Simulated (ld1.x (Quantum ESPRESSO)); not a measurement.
**Eu: ultrasoft pseudisation with LDA (PZ), scalar-relativistic reference atom.**

ld1.x (Quantum ESPRESSO) 7.5 was run on this input:

```
&input
   title='Eu', zed=63., rel=1, dft='PZ', iswitch=3,
   config='[Xe] 4f7 5d1 6s1 6p0',
   nld=4, rlderiv=3.70, eminld=-5.0, emaxld=5.0, deld=0.02
 /
 &inputp
   pseudotype=3, tm=.true., lloc=-1, rcloc=3.15,
   nlcc=.true., new_core_ps=.true.,
   file_pseudopw='Eu.UPF', file_wfcaegen='ae.wfc', file_wfcncgen='nc.wfc', file_beta='beta', file_chi='chi', file_wfcusgen='us.wfc'
 /
8
5S  1  0   2.00   0.00  1.80  1.95  0.0
6S  2  0   1.00   0.00  1.80  1.95  0.0
5P  2  1   6.00   0.00  2.55  3.40  0.0
6P  3  1   0.00   0.00  2.55  3.40  0.0
5D  3  2   1.00   0.00  1.75  2.40  0.0
5D  3  2   0.00   3.85  1.75  2.40  0.0
4F  4  3   7.00   0.00  0.85  1.10  0.0
4F  4  3   0.00   1.10  0.85  1.10  0.0
 &test
   configts(1)='4f7 5s2 5p6 5d1 6s1 6p0'
 /
```

Command:

```bash
ld1.x < Eu.in > Eu.out
```

Output (shortened: banner, matrices, multipoles, cross overlaps and the repeated all-electron block are left out):

```
[... start of the log left out ...]

       Zero norm: self consistency problem; state:  5 (l=  0, j=0.0)
       Zero norm: self consistency problem; state:  3 (l=  1, j=0.0)
       Zero norm: self consistency problem; state:  4 (l=  2, j=0.0)
       Zero norm: self consistency problem; state:  5 (l=  0, j=0.0)

     [... 2 repeated lines left out ...]
       (This warning will only be printed once per wavefunction)

       Zero norm: self consistency problem; state:  1 (l=  3, j=0.0)
       Zero norm: self consistency problem; state:  2 (l=  0, j=0.0)
       Zero norm: self consistency problem; state:  3 (l=  1, j=0.0)
       Zero norm: self consistency problem; state:  4 (l=  2, j=0.0)
       Zero norm: self consistency problem; state:  5 (l=  0, j=0.0)
       Zero norm: self consistency problem; state:  1 (l=  3, j=0.0)
       Zero norm: self consistency problem; state:  2 (l=  0, j=0.0)
       Zero norm: self consistency problem; state:  3 (l=  1, j=0.0)
       Zero norm: self consistency problem; state:  4 (l=  2, j=0.0)
       Zero norm: self consistency problem; state:  5 (l=  0, j=0.0)
       Zero norm: self consistency problem; state:  1 (l=  3, j=0.0)
       Zero norm: self consistency problem; state:  2 (l=  0, j=0.0)
       Zero norm: self consistency problem; state:  3 (l=  1, j=0.0)
       Zero norm: self consistency problem; state:  4 (l=  2, j=0.0)
       Zero norm: self consistency problem; state:  5 (l=  0, j=0.0)
       Zero norm: self consistency problem; state:  1 (l=  3, j=0.0)
       Zero norm: self consistency problem; state:  2 (l=  0, j=0.0)
       Zero norm: self consistency problem; state:  3 (l=  1, j=0.0)
       Zero norm: self consistency problem; state:  4 (l=  2, j=0.0)
       Zero norm: self consistency problem; state:  5 (l=  0, j=0.0)

 %%%%%%%%%%%%%%%%%%%%%%%%%%%%%%%%%%%%%%%%%%%%%%%%%%%%%%%%%%%%%%%%%%%%%%%%%%%%%%
     Error in routine run_pseudo (1):
     Errors in PS-KS equation
 %%%%%%%%%%%%%%%%%%%%%%%%%%%%%%%%%%%%%%%%%%%%%%%%%%%%%%%%%%%%%%%%%%%%%%%%%%%%%%

     stopping ...
```

The run stopped because the pseudo-atom solver did not find the valence states with the expected number of nodes, which is the usual sign of a ghost state.

The run took about 1.2 s on one core of a shared server CPU.
